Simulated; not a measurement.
A geometry optimisation was started from the structure below. LiO3, start arrangement: centred triangle, atoms in the order Li-O-O-O.

```xyz
4

Li     0.0000     0.0000     0.0000
O      1.9837     0.0000     0.0000
O     -0.9918     1.7179     0.0000
O     -0.9918    -1.7179     0.0000
```
Charge 0, spin multiplicity 2.

Calculation: B3LYP (VWN5)-D3(BJ)/def2-TZVP, unrestricted as run.

After 7 energy evaluations the energy has fallen by 9.55 kcal/mol and the network of the start is kept, and the end is planar, 3 bonds (1 Li with 3 neighbours, 3 O with 1 neighbour). The end point (C2v): first-order saddle, 57i cm⁻¹. The lowest imaginary mode moves mainly Li1, O3, O4, O2.
Followed downhill from there, the structure relaxes by a further 87.5 kcal/mol and now the atoms rearrange to a network that is nearly planar, 4 bonds (1 Li with 3 neighbours, 1 O with 1 neighbour, 2 O with 2 neighbours). Newly counted as bonds: O3–O4 (2.25 → 1.23 Å). The end point (C1): minimum.

Final geometry:
```xyz
4

Li     0.6321    -0.7818     0.0674
O      1.8082     0.4664    -0.0431
O     -1.0690     0.6955     0.0276
O     -1.3712    -0.4934    -0.0519
```

Another start of this set ends 28.3 kcal/mol lower at this level (planar, 5 bonds (1 Li with 3 neighbours, 2 O with 2 neighbours, 1 O with 3 neighbours); C2v). The multiplicity was held at 2; other spin states were not compared, and one may lie lower. At the saddle: <S²> is 2.75 against 0.75 for a pure state, so the energy is that of a mixture of spin states. At the final minimum: <S²> is 1.76 against 0.75 for a pure state, so the energy is that of a mixture of spin states. Bonds are judged by distance (1.2 times the sum of covalent radii, 1.32 for bridging hydrogen, 1.5 where pieces are held stiffly; atoms across a flat four-ring of two O, N, S or halogen bridges, and doubly bridged s-block atoms, are not joined).
